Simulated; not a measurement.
All-electron atom: Ra in [Rn] 7s1 5f1 (not the ground configuration). Calculated with a radial shooting solver on a logarithmic mesh with Libxc functionals: scalar-relativistic Kohn-Sham, PBE, spin-unpolarised, spherical densities, finite nucleus; Fermi nuclear charge, rms radius 5.7211 fm.

Unscreened Slater integrals over Kohn-Sham orbitals (hartree).

\begin{tabular}{lr}
integral & value \\ \hline
F0(5f,5f) & 0.060789 \\
F2(5f,5f) & 0.027087 \\
F4(5f,5f) & 0.017383 \\
F6(5f,5f) & 0.012674 \\
F0(5f,7s) & 0.086330 \\
G3(5f,7s) & 0.0090150 \\
F0(5f,6p) & 0.097604 \\
F2(5f,6p) & 0.017269 \\
G2(5f,6p) & 0.011933 \\
G4(5f,6p) & 0.0080449 \\
F0(5f,6s) & 0.10026 \\
G3(5f,6s) & 0.0096250 \\
F0(7s,7s) & 0.20537 \\
F0(7s,6p) & 0.25124 \\
G1(7s,6p) & 0.025985 \\
F0(7s,6s) & 0.25747 \\
G0(7s,6s) & 0.010746 \\
F0(6p,6p) & 0.43182 \\
F2(6p,6p) & 0.23556 \\
F0(6p,6s) & 0.47377 \\
G1(6p,6s) & 0.29483 \\
F0(6s,6s) & 0.53701 \\
\end{tabular}

Derived for the open shells (J is the average intra-shell exchange parameter used in DFT+U). 5f: F4/F2 = 0.642, F6/F2 = 0.468, J = (286 F2 + 195 F4 + 250 F6)/6435 = 0.002223 hartree.

Cost: the run behind this took 0.38 s on one thread (processor not recorded).
